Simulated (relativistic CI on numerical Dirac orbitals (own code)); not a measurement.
**Energy levels of At XLVII**

These numbers are calculated, not measured: Dirac-Coulomb-Breit CI, KLI orbitals optimised for each configuration, a model potential for QED, unscaled Slater integrals (own radial code, finite nucleus).

Configuration list (outside the closed core [Ar] 3d10): 4s2 4p6 4d3, 4s2 4p6 4d2 4f, 4s2 4p5 4d4, 4s 4p6 4d4, 4s2 4p5 4d3 4f, 4s 4p6 4d3 4f, 4s2 4p6 4d2 5s, 4s2 4p6 4d 4f 5s, 4s2 4p6 4d2 5p, 4s2 4p6 4d2 5d, 4s2 4p5 4d3 5s, 4p6 4d4 4f, 4s2 4p6 4d2 5f, 4s2 4p5 4d3 5p, 4s 4p6 4d2 4f 5s, 4s2 4p6 4d 5s 5p, 4s2 4p6 4d2 5g, 4s 4p6 4d3 5s, 4s2 4p6 4d2 6s, 4s2 4p6 4d2 6p, 4s2 4p6 4d2 6f, 4s2 4p6 4d2 7p, 4s2 4p6 4d 4f2, 4s2 4p6 4f3, 4s2 4p5 4d 4f3, 4s 4p6 4d 4f3, 4s2 4p6 4f2 5s, 4s2 4p6 4d 5s2, 4s2 4p6 4f 5s2, 4s2 4p5 4d 4f 5s2, 4s 4p6 4d 4f 5s2, 4s2 4p6 4d 5p2, 4s2 4p6 4f 5p2, 4s2 4p5 4d 4f 5p2, 4s 4p6 4d 4f 5p2, 4s2 4p6 5s 5p2. Double excitations out of closed p, d and f shells are left out; levels of such configurations are missing from the list, as are those of other unlisted configurations, and high levels can miss mixing partners. These lack a partner that the ground configuration has and come out too high: 4s2 4p6 4d2 5p, 4s2 4p6 4d2 5d, 4s2 4p5 4d3 5s, 4s2 4p6 4d2 5f, 4s2 4p5 4d3 5p.

The lowest level is 4s2 4p6 4d3 4F_3/2, with 43 % of that term; Hund's rules for 4s2 4p6 4d3 give 4F with J = 3/2, in agreement.

| No. | Configuration | Term | J | E (cm⁻¹) | % | Next component (%) | jj configuration (%) |
| --- | --- | --- | --- | --- | --- | --- | --- |
| 1 | 4s2 4p6 4d3 | 4F | 3/2 | 0 | 43 | 39 2D | 4d3/2^3 (98) |
| 2 | 4s2 4p6 4d3 | 4F | 5/2 | 276666 | 81 | 16 2D | 4d3/2^2 4d5/2 (98) |
| 3 | 4s2 4p6 4d3 | 4P | 3/2 | 299699 | 38 | 32 4F | 4d3/2^2 4d5/2 (98) |
| 4 | 4s2 4p6 4d3 | 2G | 7/2 | 318670 | 49 | 30 4F | 4d3/2^2 4d5/2 (97) |
| 5 | 4s2 4p6 4d3 | 2H | 9/2 | 318818 | 47 | 41 2G | 4d3/2^2 4d5/2 (99) |
| 6 | 4s2 4p6 4d3 | 4P | 1/2 | 321811 | 57 | 42 2P | 4d3/2^2 4d5/2 (99) |
| 7 | 4s2 4p6 4d3 | 2D | 5/2 | 413963 | 45 | 31 4P | 4d3/2^2 4d5/2 (96) |
| 8 | 4s2 4p6 4d3 | 4F | 7/2 | 590236 | 67 | 29 2G | 4d3/2 4d5/2^2 (98) |
| 9 | 4s2 4p6 4d3 | 4F | 9/2 | 610181 | 49 | 40 2H | 4d3/2 4d5/2^2 (98) |
| 10 | 4s2 4p6 4d3 | 4P | 3/2 | 628253 | 40 | 37 2D | 4d3/2 4d5/2^2 (99) |
| 11 | 4s2 4p6 4d3 | 2P | 1/2 | 640559 | 57 | 42 4P | 4d3/2 4d5/2^2 (99) |
| 12 | 4s2 4p6 4d3 | 4P | 5/2 | 642971 | 42 | 34 2D | 4d3/2 4d5/2^2 (96) |
| 13 | 4s2 4p6 4d3 | 2H | 11/2 | 648331 | 99 | 1 4s2 4p5 4d3 4f 2H | 4d3/2 4d5/2^2 (99) |
| 14 | 4s2 4p6 4d3 | 2D | 5/2 | 680187 | 43 | 42 2F | 4d3/2 4d5/2^2 (98) |
| 15 | 4s2 4p6 4d3 | 2F | 7/2 | 682401 | 77 | 20 2G | 4d3/2 4d5/2^2 (98) |
| 16 | 4s2 4p6 4d3 | 2D | 3/2 | 765666 | 80 | 15 2P | 4d3/2 4d5/2^2 (96) |
| 17 | 4s2 4p6 4d3 | 2G | 9/2 | 923370 | 49 | 38 4F | 4d5/2^3 (98) |
| 18 | 4s2 4p6 4d3 | 2P | 3/2 | 976396 | 42 | 41 2D | 4d5/2^3 (97) |
| 19 | 4s2 4p6 4d3 | 2D | 5/2 | 1020714 | 59 | 21 2F | 4d5/2^3 (97) |
| 20 | 4s2 4p5 4d4 | 4P° | 3/2 | 1643830 | 21 | 19 4D° | 4p3/2^3 4d3/2^4 (95) |
| 21 | 4s2 4p5 4d4 | 6D° | 5/2 | 1886949 | 28 | 25 4D° | 4p3/2^3 4d3/2^3 4d5/2 (95) |
| 22 | 4s2 4p5 4d4 | 4P° | 1/2 | 1925115 | 28 | 23 6D° | 4p3/2^3 4d3/2^3 4d5/2 (97) |
| 23 | 4s2 4p5 4d4 | 4D° | 7/2 | 1928594 | 23 | 19 2F° | 4p3/2^3 4d3/2^3 4d5/2 (92) |
| 24 | 4s2 4p5 4d4 | 4F° | 9/2 | 1933358 | 29 | 21 4G° | 4p3/2^3 4d3/2^3 4d5/2 (94) |
| 25 | 4s2 4p5 4d4 | 2D° | 3/2 | 1934545 | 26 | 23 4F° | 4p3/2^3 4d3/2^3 4d5/2 (96) |
| 26 | 4s2 4p5 4d4 | 4G° | 11/2 | 1959429 | 32 | 27 2H° | 4p3/2^3 4d3/2^3 4d5/2 (97) |
| 27 | 4s2 4p5 4d4 | 2G° | 7/2 | 1964135 | 23 | 20 2F° | 4p3/2^3 4d3/2^3 4d5/2 (94) |
| 28 | 4s2 4p5 4d4 | 4F° | 5/2 | 1986077 | 25 | 21 2F° | 4p3/2^3 4d3/2^3 4d5/2 (94) |
| 29 | 4s2 4p5 4d4 | 4D° | 3/2 | 1998720 | 23 | 18 4P° | 4p3/2^3 4d3/2^3 4d5/2 (90) |
| 30 | 4s2 4p5 4d4 | 4D° | 5/2 | 2016361 | 24 | 17 4F° | 4p3/2^3 4d3/2^3 4d5/2 (91) |

Energies count from the lowest computed level; ° marks odd parity. Filled j subshells are mostly left out of the jj labels.

The mean weight of the leading LS term, summed over parents, in these 30 levels is 45 %, and that of the leading jj configuration (from the same eigenvectors) 96 %, so jj coupling describes them better and the LS labels are nominal.

At this charge energies of transitions that change n are usually good to better than 1 %, and those within a shell (Δn = 0) to a few per cent.

LS names give the leading component of a level, which can be under half, so a name can repeat, a term be missing and a line seem to break the LS rules.

Run time: the run behind this took 12 s of wall time on one thread of Arm Neoverse V2. The host was shared with other jobs.
